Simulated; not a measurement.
`C[Se][Al]([F])[F]` and `C=[CH][Al]([F])[F]` differ in one atom or group.

PBE0-D4/def2-TZVP geometries, multiplicity 1. Each molecule was computed in one conformer, which needn't be the lowest.

Scalar relativity is left out up to krypton. Spin–orbit coupling is left out; it splits and shifts lone-pair levels of the heavy atoms by tenths of an eV.

```tsv
property	`C[Se][Al]([F])[F]`
LUMO energy (B3LYP/def2-TZVPP) / eV	-1.32
HOMO energy (ωB97M-V/def2-TZVPP) / eV	-9.43
HOMO energy (PBE/def2-TZVPP) / eV	-6.18
HOMO energy (B3LYP/def2-TZVPP) / eV	-7.07
HOMO–LUMO gap (PBE0/def2-TZVPP) / eV	6.29
size of the dipole moment (PBE/def2-TZVPP) / D	2.29
```

Task: Give the same properties after the change, and the shifts. (An estimate is asked.)

Result: Computed: 
```
                                      property  `C=[CH][Al]([F])[F]`  shift
           LUMO energy (B3LYP/def2-TZVPP) / eV                 -1.59  -0.27
         HOMO energy (ωB97M-V/def2-TZVPP) / eV                -10.82  -1.39
             HOMO energy (PBE/def2-TZVPP) / eV                 -7.46  -1.28
           HOMO energy (B3LYP/def2-TZVPP) / eV                 -8.32  -1.25
          HOMO–LUMO gap (PBE0/def2-TZVPP) / eV                  7.21   0.92
size of the dipole moment (PBE/def2-TZVPP) / D                  2.33   0.04
```

With PBE0 the HOMO falls by 1.26 eV and the LUMO falls by 0.34 eV, so the gap widens by about 0.92 eV. PBE moves the HOMO by -1.28 eV and ωB97M-V by -1.39 eV. Dipoles are sizes alone; their direction can turn.

B3LYP here is the variant with VWN-RPA as its local correlation; programs differ in this.

Positive LUMOs are unbound, so they and the gaps depend on the basis.

Wall-clock times of runs on species here (8 atoms): PBE0-D4/def2-TZVPP single point (2 runs), 3 s each; B97M-V/def2-TZVPP single point (2 runs), 8.5 to 10 s each; wB97M-V/def2-TZVPP single point (2 runs), 10 to 11 s each; PBE0-D4/def2-TZVP relaxation (2 runs), 22 to 28 s each; PBE0-D4/def2-TZVP vibrational analysis (2 runs), 1.9 to 2 min each. They ran on 2 to 4 threads of Arm Neoverse V1 (where recorded). Some hosts were shared with other jobs. The program was a development build.
